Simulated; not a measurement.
Relaxation of AlBH6OSi2 (11 atoms, charge 0, multiplicity 1), to a largest force component of 0.02 eV/Å in at most 50 steps.

Computed with RKS PBE0-D4/6-31G* in the program.

```xyz
11
Properties=species:S:1:pos:R:3
Si -2.166 0.890 -0.154
Al 0.072 0.485 0.173
B 1.234 -0.512 1.590
O 2.482 -0.655 0.653
Si 1.711 -0.582 -0.923
H -2.736 1.728 0.967
H -2.356 1.706 -1.405
H -2.910 -0.318 -0.277
H 3.186 -0.875 1.313
H 2.515 0.269 -1.779
H 1.344 -1.916 -1.371
```

Q: Where does it end, and by what steps?

A: It did not converge within its limit. After 49 steps the energy has fallen by 4.245 eV; H11 moved furthest, 1.73 Å. Parted: O4–Si5. Joined: Al2–H10, B3–Si5.

| step | energy less start (eV) | largest force component (eV/Å) | accepted |
| --- | --- | --- | --- |
| 0 | 0.0000 | 2.650 | yes |
| 2 | -1.5730 | 1.995 | yes |
| 4 | -2.2643 | 0.606 | yes |
| 6 | -2.3427 | 1.001 | no |
| 8 | -2.3865 | 0.232 | yes |
| 10 | -2.4135 | 0.495 | yes |
| 12 | -2.5675 | 1.660 | yes |
| 14 | -3.3615 | 3.131 | yes |
| 16 | -3.7713 | 0.527 | yes |
| 18 | -3.8708 | 0.523 | yes |
| 20 | -3.8825 | 0.085 | yes |
| 22 | -3.8866 | 0.046 | yes |
| 24 | -3.8902 | 0.143 | yes |
| 26 | -3.8931 | 0.094 | yes |
| 28 | -3.8955 | 0.106 | yes |
| 30 | -3.8983 | 0.109 | yes |
| 32 | -3.9030 | 0.200 | yes |
| 34 | -3.9128 | 0.306 | yes |
| 36 | -3.9249 | 0.516 | yes |
| 38 | -3.9658 | 0.161 | yes |
| 40 | -4.0194 | 0.426 | yes |
| 42 | -4.0999 | 0.302 | yes |
| 44 | -4.1811 | 0.184 | yes |
| 46 | -4.2292 | 0.185 | yes |
| 48 | -4.2195 | 0.342 | no |
| 49 | -4.2451 | 0.077 | yes |

```xyz
11
Properties=species:S:1:pos:R:3
Si -2.255 1.035 -0.098
Al -0.054 -0.027 0.187
B 1.892 -0.577 0.735
O 2.587 -0.933 1.839
Si 1.683 -0.970 -1.168
H -2.439 2.179 0.846
H -2.450 1.552 -1.486
H -3.346 0.053 0.180
H 3.436 -1.343 1.628
H 0.896 0.376 -1.406
H 2.426 -1.124 -2.467
```

Time of the run: 62 s on 2 threads of AMD EPYC 9R45 96-Core Processor (Zen 5), with other jobs on the host, peak memory 0.24 GiB.
